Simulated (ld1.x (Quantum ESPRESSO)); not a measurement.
Building the TM semilocal potential for Fr (LDA (PZ), scalar-relativistic).

francium, norm-conserving Troullier–Martins (semilocal form), made with ld1.x (Quantum ESPRESSO) 7.5 (LDA (PZ), scalar-relativistic). Core [Xe] 4f14 5d10 6s2, reference 6p6 6d0 7s1 7p0. Waves: 6p (bound): rc 3.05 bohr; 6d (bound, empty): rc 4.20 bohr; 7s (bound): rc 4.15 bohr. Local part: the s channel. Core correction: none.

All-electron outer shells of the reference configuration (LDA (PZ), scalar-relativistic, ld1.x):

| shell | level (eV) | outermost node (bohr) | outermost maximum (bohr) |
| --- | --- | --- | --- |
| 5d | -57.70 | 0.47 | 0.91 |
| 6s | -28.70 | 0.88 | 1.58 |
| 6p | -12.34 | 1.01 | 1.93 |
| 7s | -2.34 | 2.12 | 4.52 |
| 7p | -0.65 | 2.80 | 6.83 |
| 6d | -0.31 | 1.29 | 4.36 |

Calculated quality:

| Item | Value |
| --- | --- |
| Cutoffs needed | 12 Ry and 15 Ry (the cutoffs (Ry, on a coarse ladder) from which the occupation-weighted sum of valence levels, in a spherical-Bessel basis at the reference potential, stays within 10 and 1 mRy of its value at 400 Ry) |
| Ghost test | no extra level below or beside the all-electron valence levels (p, d, s tested); the semilocal form is local in each channel, so this says nothing of the separable form that plane-wave codes build from it (spherical-Bessel basis up to 400 Ry, 20 bohr box) |
| Configuration tests | 1 of 8 tests not solved or not reliable; not counted: 6p6 6d0 7s0 7p1 (solver errors, printed error -1.2 eV) |

Generation and tests took about 2.1 s on one core of a shared server CPU.
